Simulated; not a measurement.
Reactions of AlBrH$_{3}$N, SMILES `[NH2][AlH][Br]`.

Calculated with an electronic-structure code (gas phase, PBE0-D4/def2-TZVP geometries, no zero-point term in ΔE). CCSD(T)/CBS adds triple-zeta CCSD(T) − MP2 to the extrapolated MP2 energy (def2 sets, frozen cores). This one scheme is used for every species, atoms too. DFT in def2-TZVPP. Open shells (•) are unrestricted, without spin–orbit coupling. Spin–orbit coupling would lower the free atoms: a little for Al; clearly for Br. Bonds to Br are less sure, by a few kJ/mol each and by 10 to 20 or more in all where they break to atoms, as the def2 sets lack core-valence functions. Scalar relativity is left out up to krypton. One conformer a species, not always the lowest.

```json
{"reaction": "`[NH2][AlH][Br]` + `O[SiH3]` → `[SiH3][O][AlH][Br]` + NH₃", "CCSD(T)/CBS(def2) (kJ/mol)": "-67"}
{"reaction": "`[NH2][AlH][Br]` + CH₃OH → `C[O][AlH][Br]` + NH₃", "CCSD(T)/CBS(def2) (kJ/mol)": "?"}
{"reaction": "`[NH2][AlH][Br]` + H–F → `[F][AlH][Br]` + NH₃", "CCSD(T)/CBS(def2) (kJ/mol)": "?"}
{"reaction": "`[NH2][AlH][Br]` + `BO` → `B[O][AlH][NH2]` + HBr", "CCSD(T)/CBS(def2) (kJ/mol)": "33"}
{"reaction": "`[NH2][AlH][Br]` + H• → `[NH2][Al][Br]`• + H₂", "CCSD(T)/CBS(def2) (kJ/mol)": "-85"}
{"reaction": "`[NH2][AlH][Br]` + `[SiH3]`• → `[NH2][Al][Br]`• + SiH₄", "CCSD(T)/CBS(def2) (kJ/mol)": "-31"}
{"reaction": "`[NH2][AlH][Br]` + `O[SiH3]` → `[NH2][AlH][SiH2]O` + HBr", "CCSD(T)/CBS(def2) (kJ/mol)": "180"}
{"reaction": "`[NH2][AlH][Br]` + `[SiH3]N[SiH3]` → `[NH2][AlH][N]([SiH3])[SiH3]` + HBr", "CCSD(T)/CBS(def2) (kJ/mol)": "65"}
{"reaction": "`[NH2][AlH][Br]` → Al• + Br• + 3 H• + N•", "CCSD(T)/CBS(def2) (kJ/mol)": "?"}
{"reaction": "`[NH2][AlH][Br]` + H₂ → `[AlH2][Br]` + NH₃", "CCSD(T)/CBS(def2) (kJ/mol)": "81"}
```

(1) Fill in the missing values. (Estimate.)

Largest T1 diagnostic: 0.018, for Al•.

## Answers

(1) The program gave: `[NH2][AlH][Br]` + CH₃OH → `C[O][AlH][Br]` + NH₃: -42.9 kJ/mol; `[NH2][AlH][Br]` + H–F → `[F][AlH][Br]` + NH₃: -85.5 kJ/mol; `[NH2][AlH][Br]` → Al• + Br• + 3 H• + N•: +1863.2 kJ/mol.

Wall-clock times of runs on species here (2 to 14 atoms): PBE0-D4/def2-TZVPP single point (19 runs), 0.05 to 6 s each on 2 to 4 threads; PBE0-D4/def2-TZVP relaxation (19 runs), 0.15 to 82 s each on 2 to 4 threads; CCSD(T)/def2-TZVPP single point (19 runs), 0.1 s to 19 min each on 2 to 4 threads, plus one NVIDIA H100 GPU for 2 of the runs; PBE0-D4/def2-TZVP vibrational analysis (18 runs), 0.15 s to 2.8 min each on 2 to 4 threads. They ran on various AMD EPYC and Arm Neoverse processors (where recorded). Some hosts and some GPUs were shared, so the times are rough. The program was a development build.
